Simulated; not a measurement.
Saddle search on CH$_{10}$F$_{2}$O$_{2}$Si$_{2}$, closed shell by partitioned rational-function steps on PBE0-D4/def2-TZVP gradients, from this start:

Si1  (-0.402, 0.559, 0.057)
Si2  (1.580, -0.405, -1.212)
F3  (-1.938, 0.204, -0.464)
F4  (-0.067, 1.661, -1.156)
C5  (-0.335, 1.787, 1.464)
H6  (-0.769, -1.989, 0.072)
O7  (-0.266, -0.903, 1.073)
H8  (-0.080, -1.260, -1.125)
O9  (-0.876, -2.171, -0.927)
H10  (2.224, -1.744, -1.009)
H11  (2.301, 0.524, -0.277)
H12  (1.786, 0.055, -2.613)
H13  (-0.937, 1.477, 2.331)
H14  (-0.685, 2.771, 1.123)
H15  (0.706, 1.906, 1.805)
H16  (-0.530, -0.760, 1.989)
H17  (-1.711, -1.713, -1.131)
(Å)

```json
{"step": "1", "energy less the last (meV)": "38.4", "largest force (eV/Å)": "0.644", "curvature followed (eV/Å²)": "-9.77"}
{"step": "2", "energy less the last (meV)": "4.5", "largest force (eV/Å)": "0.204", "curvature followed (eV/Å²)": "-9.66"}
{"step": "3", "energy less the last (meV)": "1.1", "largest force (eV/Å)": "0.107", "curvature followed (eV/Å²)": "-9.58"}
{"step": "4", "energy less the last (meV)": "0.4", "largest force (eV/Å)": "0.112", "curvature followed (eV/Å²)": "-9.62"}
{"step": "5", "energy less the last (meV)": "0.1", "largest force (eV/Å)": "0.020", "curvature followed (eV/Å²)": "-9.42"}
{"step": "6", "energy less the last (meV)": "0.2", "largest force (eV/Å)": "0.099", "curvature followed (eV/Å²)": "-9.42"}
{"step": "7", "energy less the last (meV)": "0.4", "largest force (eV/Å)": "0.126", "curvature followed (eV/Å²)": "-9.42"}
{"step": "8", "energy less the last (meV)": "0.1", "largest force (eV/Å)": "0.041", "curvature followed (eV/Å²)": "-9.42"}
{"step": "9", "energy less the last (meV)": "0.1", "largest force (eV/Å)": "0.045", "curvature followed (eV/Å²)": "-9.42"}
{"step": "10", "energy less the last (meV)": "0.0", "largest force (eV/Å)": "0.044", "curvature followed (eV/Å²)": "-9.42"}
{"step": "11", "energy less the last (meV)": "0.0", "largest force (eV/Å)": "0.003", "curvature followed (eV/Å²)": "-9.42"}
```

The search ended at:

```xyz
17
angstrom
Si -0.4291 0.5842 0.0554
Si 1.5842 -0.3854 -1.2104
F -1.9487 0.2826 -0.4369
F -0.0752 1.6700 -1.1357
C -0.3026 1.7921 1.4696
H -0.7835 -1.9327 0.1070
O -0.3229 -0.8816 1.0619
H -0.0869 -1.2976 -1.1267
O -0.8250 -2.2131 -0.8929
H 2.2330 -1.7187 -1.0344
H 2.3060 0.5345 -0.2805
H 1.7775 0.0845 -2.6030
H -0.8772 1.4834 2.3470
H -0.6464 2.7782 1.1553
H 0.7423 1.8902 1.7778
H -0.6545 -0.7558 1.9551
H -1.6911 -1.9152 -1.2084
```

The run behind this (17 atoms in its input) took 76 s (wall time) on 4 threads of AMD EPYC 7R13. Command: `dft run in.yaml --threads 4 --pin off --events-out ev --progress --plain --max-ram 46080MiB --backend cpu`. The host was shared with other jobs. The program was a development build.
